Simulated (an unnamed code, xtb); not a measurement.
Relative energy of two structures of CH5GaMgSe

Structure a: `[CH3][Ga]([MgH])[SeH]`, a singlet. Structure b: a singlet given by its coordinates. Both are isolated molecules in the gas phase, relaxed with r2SCAN-D4/def2-SVP; the shapes shown needn't be the lowest conformers.

a (Å):

```yaml
atoms:
  - { symbol: C, position_ang: [0.3903, 1.2958, 0.7571] }
  - { symbol: Ga, position_ang: [1.3006, 0.2935, -0.6912] }
  - { symbol: Mg, position_ang: [3.3630, 0.6065, -2.2995] }
  - { symbol: Se, position_ang: [0.2014, -1.7707, -1.0699] }
  - { symbol: H, position_ang: [-0.6560, 1.4895, 0.4666] }
  - { symbol: H, position_ang: [0.8723, 2.2572, 0.9895] }
  - { symbol: H, position_ang: [0.3691, 0.6824, 1.6735] }
  - { symbol: H, position_ang: [4.6978, 0.7900, -3.3522] }
  - { symbol: H, position_ang: [-0.8349, -1.5843, -0.0384] }
```

b (Å):

```yaml
atoms:
  - { symbol: C, position_ang: [-1.1070, -0.1846, 1.0089] }
  - { symbol: Ga, position_ang: [-1.1294, -2.9241, -3.4224] }
  - { symbol: Mg, position_ang: [-0.8518, -1.0810, -0.8670] }
  - { symbol: Se, position_ang: [0.1569, -0.4975, -3.2110] }
  - { symbol: H, position_ang: [-1.9070, 0.5782, 1.0003] }
  - { symbol: H, position_ang: [-1.3735, -0.9114, 1.7962] }
  - { symbol: H, position_ang: [-0.1917, 0.3338, 1.3467] }
  - { symbol: H, position_ang: [-1.2785, -2.7687, -1.5782] }
  - { symbol: H, position_ang: [-1.0308, 0.1634, -3.7757] }
```

Close contacts (Å): C1–Mg3 2.09, Ga2–Mg3 3.16, Ga2–Se4 2.75, Mg3–Se4 2.62, C1–H5 1.11, C1–H6 1.10, C1–H7 1.10, Ga2–H8 1.86, Mg3–H8 1.88, Se4–H9 1.47.

Task: Estimate E(b) − E(a) at the level CCSD(T)/def2-SVP + ΔMP2/def2-TZVPP.

Result: Calculated at CCSD(T)/def2-SVP + ΔMP2/def2-TZVPP: E(b) − E(a) = −3.5 kcal/mol, so structure b lies lower.

The same difference at several levels:

| level | geometry | E(b) − E(a) (kcal/mol) | departure from the last row (kcal/mol) | job, with rough time for the two |
| --- | --- | --- | --- | --- |
| r2SCAN-D4/def2-SVP | r2SCAN-D4/def2-SVP | −4.0 | −0.5 | optimisation, 2.5 min |
| HF/def2-SVP | r2SCAN-D4/def2-SVP | −1.1 | +2.4 | part of the CCSD(T) run |
| MP2/def2-SVP | r2SCAN-D4/def2-SVP | −1.5 | +2.0 | part of the CCSD(T) run |
| CCSD(T)/def2-SVP | r2SCAN-D4/def2-SVP | −3.7 | −0.1 | single point |
| CCSD(T)/def2-SVP + ΔMP2/def2-TZVPP | r2SCAN-D4/def2-SVP | −3.5 |  | single point, 59 s |

None of the levels shown reverses the order. The largest departure from CCSD(T)/def2-SVP + ΔMP2/def2-TZVPP is that of HF/def2-SVP, 2.4 kcal/mol. Levels run at GFN2-xTB geometries aren't shown. The last row adds to CCSD(T) the change of the MP2 difference between the two basis sets, here +0.1 kcal/mol.

With harmonic frequencies from r2SCAN-D4/def2-SVP (ideal gas, rigid rotor, one conformer each, 298.15 K, 1 atm): on the last row, ΔE + ΔZPE = −4.0 kcal/mol. A mode under 50 cm⁻¹ makes harmonic enthalpies and free energies unreliable, so none is given.

The correlated steps freeze 20 core orbitals; the filled d shell of Ga and Se is correlated; the last core shell of Mg is correlated, in a basis made for valence electrons. Codes used: unnamed code; the last row on 2 threads of Arm Neoverse V2 on a shared host.

Cost: 14 timed runs behind this (inputs of 9 atoms) took 0.22 s to 2.4 min of wall time each (median 6.6 s), on 2 threads of Arm Neoverse V2. The machines were shared, and the unnamed code was a development build.
